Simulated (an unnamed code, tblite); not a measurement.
Series TiX4: vertical triplet (eV) at several levels, gas phase, relaxed structures; the unnamed code, xTB through tblite. xTB has no spin-polarisation term. Names give formal oxidation states. The structures are stationary points that may keep the symmetry of their start. Remarks come from the PBE and PBE0 runs and from stability tests at other levels; not every state was tested. HOMO above LUMO (over both spins in singlets and doublets, within one spin in higher multiplets; at PBE or PBE0), or a gap under 0.15 eV within one spin, warns that the state may not be the lowest or that an electron is smeared out.

```json
{"species": "TiBr4", "state": "singlet", "geometry": "PBE0-D4/def2-SVP", "GFN1-xTB": "2.62", "GFN2-xTB": "2.59", "PBE-D4/def2-TZVP": "3.20", "r2SCAN-D4/def2-TZVP": "3.20", "PBE0-D4/def2-TZVP": "3.02", "remarks": "gap within one spin near zero at PBE or PBE0 (triplet)"}
{"species": "TiH4", "state": "singlet", "geometry": "B3LYP-D4/def2-TZVP", "GFN1-xTB": "2.10", "GFN2-xTB": "2.72", "PBE-D4/def2-TZVP": "2.77", "r2SCAN-D4/def2-TZVP": "2.87", "PBE0-D4/def2-TZVP": "2.80", "remarks": "gap within one spin near zero at PBE or PBE0 (triplet)"}
{"species": "TiCl4", "state": "singlet", "geometry": "PBE-D4/def2-SVP", "GFN1-xTB": "3.03", "GFN2-xTB": "3.05", "PBE-D4/def2-TZVP": "3.81", "r2SCAN-D4/def2-TZVP": "3.84", "PBE0-D4/def2-TZVP": "3.71", "remarks": "gap within one spin near zero at PBE or PBE0 (triplet)"}
{"species": "Ti(OH)4 (TiO4H4)", "state": "singlet", "geometry": "PBE-D4/def2-SVP", "GFN1-xTB": "4.96", "GFN2-xTB": "5.04", "PBE-D4/def2-TZVP": "5.33", "r2SCAN-D4/def2-TZVP": "5.47", "PBE0-D4/def2-TZVP": "5.50", "remarks": "gap within one spin near zero at PBE or PBE0 (triplet)"}
{"species": "Ti(NCO)4 (TiC4N4O4)", "state": "singlet", "geometry": "PBE-D4/def2-SVP", "GFN1-xTB": "2.88", "GFN2-xTB": "3.53", "PBE-D4/def2-TZVP": "3.47", "r2SCAN-D4/def2-TZVP": "3.53", "PBE0-D4/def2-TZVP": "3.60", "remarks": "gap within one spin near zero at PBE or PBE0 (triplet)"}
{"species": "Ti(NMe2)4 (C8H24N4Ti)", "state": "singlet", "geometry": "r2SCAN-D4/def2-SVP", "GFN1-xTB": "1.86", "GFN2-xTB": "2.39", "PBE-D4/def2-TZVP": "3.18", "r2SCAN-D4/def2-TZVP": "3.22", "PBE0-D4/def2-TZVP": "3.24", "remarks": "gap within one spin near zero at PBE or PBE0 (triplet)"}
```

Over the 6 species that have every level, the mean is 2.91 at GFN1-xTB, 3.22 at GFN2-xTB, 3.62 at PBE-D4/def2-TZVP, 3.69 at r2SCAN-D4/def2-TZVP, 3.65 at PBE0-D4/def2-TZVP.

Run times (wall time), on various AMD EPYC, Arm Neoverse and Intel Xeon processors: PBE-D4/def2-TZVP single point in the unnamed code (19 runs, 5 to 37 atoms), 0.4 to 15 s each on 2 to 4 threads, plus one NVIDIA H100 GPU for 7 of the runs; PBE0-D4/def2-TZVP single point in the unnamed code (20 runs, 5 to 37 atoms), 1.1 to 82 s each on 2 to 4 threads, plus one NVIDIA H100 GPU for 8 of the runs; r2SCAN-D4/def2-SVP relaxation in the unnamed code (37 atoms), 43 s on one NVIDIA H100 GPU, with 2 threads. The hosts and some GPUs were shared, and the unnamed code was a development build.
